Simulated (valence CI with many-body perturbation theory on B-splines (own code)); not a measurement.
E1 transitions of Cm⁹¹⁺

Level of theory: configuration interaction combined with many-body perturbation theory (CI+MBPT): three valence electrons over a frozen Dirac-Fock core [He], a basis of 11 s, 11 p, 9 d, 7 f, 5 g, 2 h, 1 i functions for each j, with the one-electron correlation potential Σ1 (screened to all orders), the two-electron term Σ2, the three-electron term Σ3, Breit, model QED; selected single and double excitations, second order for the rest (own B-spline code, finite nucleus).

No measured spectrum was set against this ion. As an estimate, large intervals hold to a few tenths of a per cent, small ones and those within an open d or f shell to about a per cent.

Lines 201 to 250 of 255 in falling wavelength, among levels below 28147 eV, chosen from the strongest by gf and those to the six lowest levels. Wavelengths and rates use the calculated energies. Electric multipoles are in the length gauge, E1 and E2 with the static RPA response of the core. Weak lines are less certain than strong ones. Lines between different terms over intervals too small for the method are left out, as are lines whose strength nearly cancels. The highest levels of a list are the least certain.

Levels are named by their leading jj configuration (3d3/2^4 stands for four electrons in 3d with j = 3/2), which in mixed levels can hold well under half, so a name can repeat and another be missing. Letters in brackets count levels of one name in rising energy.

```
λ vac (nm)                          Upper                       Lower   A (s⁻¹)  log gf  Branch %
   0.05682            (2s 2p1/2 4s) J=3/2  (2s 2p1/2 2p3/2) J=3/2 [b]  2.56e+14   -1.30      24.0
   0.05682     (2s 2p3/2 3d3/2) J=3/2 [a]      (2s 2p1/2 2p3/2) J=5/2  9.64e+14   -0.73      16.3
   0.05682         (2s 2p3/2 3d3/2) J=7/2      (2s 2p1/2 2p3/2) J=5/2  4.83e+15    0.27      95.3
   0.05680     (2s 2p3/2 3d3/2) J=3/2 [b]      (2s 2p1/2 2p3/2) J=1/2  2.56e+15   -0.30      46.3
   0.05679        (2s 2p1/2 4s) J=1/2 [b]  (2s 2p1/2 2p3/2) J=3/2 [b]  2.05e+14   -1.70      20.0
   0.05679     (2s 2p3/2 3d3/2) J=3/2 [b]  (2s 2p1/2 2p3/2) J=3/2 [b]  2.07e+15   -0.40      37.4
   0.05679     (2s 2p3/2 3d3/2) J=5/2 [b]  (2s 2p1/2 2p3/2) J=3/2 [b]  4.71e+15    0.14      89.8
   0.05675             (2s^2 3d3/2) J=3/2          (2s^2 2p1/2) J=1/2  4.93e+15   -0.02      85.9
   0.05674     (2s 2p3/2 3d3/2) J=1/2 [b]      (2s 2p1/2 2p3/2) J=1/2  4.08e+15   -0.40      72.6
   0.05674     (2s 2p3/2 3d3/2) J=1/2 [b]  (2s 2p1/2 2p3/2) J=3/2 [b]  4.86e+14   -1.33       8.7
   0.05673     (2s 2p3/2 3d3/2) J=5/2 [a]  (2s 2p1/2 2p3/2) J=3/2 [a]  2.25e+15   -0.19      41.6
   0.05671     (2s 2p3/2 3d3/2) J=3/2 [a]  (2s 2p1/2 2p3/2) J=3/2 [a]  3.85e+15   -0.13      64.9
   0.05668     (2s 2p3/2 3d3/2) J=1/2 [a]  (2s 2p1/2 2p3/2) J=3/2 [a]  4.87e+15   -0.33      89.7
   0.05653            (2s 2p1/2 4s) J=3/2      (2s 2p1/2 2p3/2) J=5/2  2.52e+14   -1.32      23.6
   0.05645                (2s^2 4s) J=1/2          (2s^2 2p3/2) J=3/2  3.14e+14   -1.52      42.1
   0.05638     (2s 2p3/2 3d3/2) J=5/2 [b]  (2s 2p1/2 2p3/2) J=3/2 [a]  5.61e+13   -1.79       1.1
   0.05625  (2p1/2 2p3/2 3p3/2) J=1/2 [a]  (2s 2p1/2 2p3/2) J=3/2 [b]  1.86e+14   -1.75      15.0
   0.05625  (2p1/2 2p3/2 3p3/2) J=3/2 [a]  (2s 2p1/2 2p3/2) J=3/2 [b]  4.37e+14   -1.08      32.7
   0.05619     (2s 2p1/2 3p3/2) J=3/2 [a]          (2s^2 2p1/2) J=1/2  3.85e+14   -1.14      91.5
   0.05615  (2p1/2 2p3/2 3p3/2) J=3/2 [b]  (2s 2p1/2 2p3/2) J=3/2 [b]  2.98e+14   -1.25      13.2
   0.05614     (2s 2p3/2 3p3/2) J=3/2 [a]          (2s^2 2p3/2) J=3/2  8.99e+14   -0.77      94.4
   0.05612         (2s 2p1/2 3d5/2) J=3/2          (2s 2p1/2^2) J=1/2  2.51e+14   -1.32       7.2
   0.05611  (2p1/2 2p3/2 3p3/2) J=5/2 [b]  (2s 2p1/2 2p3/2) J=3/2 [b]  4.35e+14   -0.91      31.0
   0.05608     (2s 2p1/2 3p3/2) J=3/2 [b]          (2s^2 2p1/2) J=1/2  8.85e+14   -0.78      96.2
   0.05608     (2s 2p3/2 3p3/2) J=5/2 [a]          (2s^2 2p3/2) J=3/2  8.23e+14   -0.63      94.2
   0.05607         (2s 2p1/2 3p3/2) J=1/2          (2s^2 2p1/2) J=1/2  1.49e+15   -0.85      97.9
   0.05606     (2s 2p3/2 3p3/2) J=1/2 [a]          (2s^2 2p3/2) J=3/2  1.50e+15   -0.85      95.0
   0.05601          (2p1/2^2 3p3/2) J=3/2          (2s 2p1/2^2) J=1/2  6.76e+14   -0.90      30.7
   0.05601  (2p1/2 2p3/2 3p3/2) J=1/2 [b]  (2s 2p1/2 2p3/2) J=3/2 [b]  6.67e+14   -1.20      36.6
   0.05596  (2p1/2 2p3/2 3p3/2) J=3/2 [a]      (2s 2p1/2 2p3/2) J=5/2  9.55e+13   -1.75       7.1
   0.05596      (2p1/2 2p3/2 3p3/2) J=7/2      (2s 2p1/2 2p3/2) J=5/2  7.72e+14   -0.54      47.3
   0.05591     (2s 2p3/2 3d5/2) J=5/2 [a]      (2s 2p1/2 2p3/2) J=5/2  7.60e+13   -1.67       2.0
   0.05589     (2s 2p3/2 3d5/2) J=7/2 [a]      (2s 2p1/2 2p3/2) J=5/2  1.97e+14   -1.13       3.3
   0.05587  (2p1/2 2p3/2 3p3/2) J=5/2 [a]  (2s 2p1/2 2p3/2) J=3/2 [a]  9.06e+14   -0.59      67.0
   0.05586  (2p1/2 2p3/2 3p3/2) J=3/2 [b]      (2s 2p1/2 2p3/2) J=5/2  1.12e+14   -1.68       5.0
   0.05583     (2s 2p3/2 3p3/2) J=5/2 [b]          (2s^2 2p3/2) J=3/2  6.59e+14   -0.73      73.9
   0.05583  (2p1/2 2p3/2 3p3/2) J=5/2 [b]      (2s 2p1/2 2p3/2) J=5/2  4.50e+14   -0.90      32.0
   0.05576     (2s 2p3/2 3p3/2) J=3/2 [b]          (2s^2 2p3/2) J=3/2  5.89e+14   -0.96      71.9
   0.05576  (2p1/2 2p3/2 3p3/2) J=3/2 [b]  (2s 2p1/2 2p3/2) J=3/2 [a]  2.23e+14   -1.38       9.9
   0.05573     (2s 2p3/2 3d5/2) J=3/2 [a]  (2s 2p1/2 2p3/2) J=3/2 [a]  2.17e+14   -1.39       7.4
   0.05478         (2s 2p1/2 4d3/2) J=5/2      (2s 2p1/2 2p3/2) J=5/2  2.03e+14   -1.26      28.9
   0.05477     (2s 2p1/2 4d3/2) J=3/2 [a]  (2s 2p1/2 2p3/2) J=3/2 [a]  1.43e+14   -1.59      11.3
   0.05470             (2s^2 4d3/2) J=3/2          (2s^2 2p3/2) J=3/2  2.25e+14   -1.39       9.3
   0.05434             (2s^2 4d5/2) J=5/2          (2s^2 2p3/2) J=3/2  1.55e+15   -0.39      75.4
   0.04534     (2s 2p1/2 4p1/2) J=1/2 [a]          (2s^2 2p1/2) J=1/2  3.57e+14   -1.66      46.7
   0.04528         (2s 2p1/2 4p1/2) J=3/2          (2s^2 2p1/2) J=1/2  6.87e+14   -1.07      62.7
   0.04526          (2p1/2^2 4p1/2) J=1/2          (2s 2p1/2^2) J=1/2  1.14e+15   -1.15      73.8
   0.04525     (2s 2p1/2 4p1/2) J=1/2 [b]          (2s^2 2p1/2) J=1/2  2.97e+14   -1.74      42.0
   0.04499     (2s 2p1/2 4d3/2) J=3/2 [a]          (2s 2p1/2^2) J=1/2  5.69e+14   -1.16      45.2
   0.04492     (2s 2p1/2 4d3/2) J=3/2 [b]          (2s 2p1/2^2) J=1/2  1.79e+15   -0.66      72.3
```

(1) How does gf follow from A for the line at 0.05638 nm?

Answers

(1) gf = 1.4992 × (2J+1)_upper × A / σ², with σ = 177352769 cm⁻¹ and 2J+1 = 6: gf = 0.0160.

Run time: the calculation behind this took 2.6 min on one thread of Arm Neoverse V1. The host was shared, so the time is rough.
